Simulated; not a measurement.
C₃H₇As, SMILES `C=C(C)[AsH2]`, relaxed with RKS PBE-D4/def2-SVP from a rough embedded geometry. The force threshold is 0.03 eV/Å; the program also tests the step.

The species carries charge 0 and has multiplicity 1.

Start:

```xyz
11

C    -0.848   -0.771   -0.996
C    -0.320   -0.048   -0.074
C     0.641    1.029   -0.419
As   -0.650   -0.473    1.815
H    -1.613   -1.572   -0.738
H    -0.702   -0.630   -2.085
H     0.440    1.938    0.126
H     1.714    0.658   -0.108
H     0.702    1.243   -1.551
H     0.100   -1.765    1.734
H     0.535    0.391    2.296
```

How much energy does the relaxation release, and in how many steps? (Estimate.)

The calculation gave: 9.95 kcal/mol, in 21 steps, 3 of them rejected.

Which bonds change most? (Estimate.)

Computed: C3–H8 from 1.177 to 1.111 Å; C1–C2 from 1.285 to 1.348 Å; As4–H10 from 1.496 to 1.547 Å; C3–H9 from 1.154 to 1.110 Å.

Give the relaxed structure. (Best estimate.)

Computed: 
```xyz
11

C    -1.087   -0.681   -1.081
C    -0.257   -0.192   -0.138
C     0.810    0.828   -0.412
As   -0.501   -0.880    1.702
H    -1.863   -1.427   -0.848
H    -1.013   -0.349   -2.133
H     0.649    1.746    0.193
H     1.814    0.444   -0.128
H     0.837    1.117   -1.484
H     1.008   -1.114    1.954
H    -0.397    0.509    2.375
```
